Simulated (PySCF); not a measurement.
Compound: C3H13PSi3.
Z-matrix (Å and degrees, PBE0-D3(BJ)/def2-SVP geometry), rows numbered from 1:
```
Si
P   1  2.2567
Si  2  2.2562  1   96.80
Si  2  2.2642  1   97.55  3    98.25
C   4  1.8631  2  109.39  1    61.65
C   5  1.5104  4  120.22  2  -158.44
C   6  1.4915  5   60.46  4   109.17
H   1  1.4927  2  109.09  3  -179.79
H   1  1.4974  2  113.27  3   -58.12
H   1  1.4952  2  107.84  3    61.96
H   3  1.4937  2  108.63  1   -75.45
H   3  1.4944  2  108.16  1   166.06
H   3  1.4973  2  113.12  1    45.48
H   4  1.4956  2  106.75  1  -176.78
H   4  1.5005  2  111.97  1   -58.13
H   5  1.0961  4  115.04  2    56.10
H   6  1.0947  5  118.52  7  -108.10
H   6  1.0935  5  117.39  7   108.83
H   7  1.0946  5  118.47  6   107.83
H   7  1.0931  5  117.54  6  -108.83
```

Computed with PySCF at PBE0/pcSseg-1, non-relativistic, on one gas-phase PBE0-D3(BJ)/def2-SVP geometry that isn't relaxed in the solvent. The solvent is an IEF-PCM continuum (van der Waals radii × 1.2). The model holds no explicit solvent molecules, cavitation or dispersion.

```csv
run,E − E(gas) (kcal/mol),HOMO (eV),HOMO–LUMO gap (eV),dipole (D)
gas,0.00,-7.24,7.22,1.55
P,-0.88,-7.24,7.27,1.75
Q,-1.64,-7.27,7.33,1.95
```

The runs were made in benzene and tetrahydrofuran. Which run belongs to which solvent?

P = benzene, Q = tetrahydrofuran. The dielectric constants are 2.271 (benzene), 7.426 (tetrahydrofuran), and the energy falls further as ε rises. In this model the ground state sees the solvent through ε alone.

How constant is the ratio of the lowering to (ε − 1)/(2ε + 1)?

```json
{"solvent": "benzene", "(ε − 1)/(2ε + 1)": "0.229", "E − E(gas) (kcal/mol)": "-0.88", "ratio (kcal/mol)": "-3.9", "polarisation term (kcal/mol)": "-0.93"}
{"solvent": "tetrahydrofuran", "(ε − 1)/(2ε + 1)": "0.405", "E − E(gas) (kcal/mol)": "-1.64", "ratio (kcal/mol)": "-4.1", "polarisation term (kcal/mol)": "-1.83"}
```

The ratio changes by +5.3 % in size from benzene to tetrahydrofuran. The polarisation term is half the interaction of the solute with the induced surface charges.

On one thread of an Intel Xeon 6975P-C, on a shared host, this took 32 s of wall time and 1.2 GiB of memory at its peak. This is the whole shielding run at PBE0/pcSseg-1 in tetrahydrofuran, SCF included.
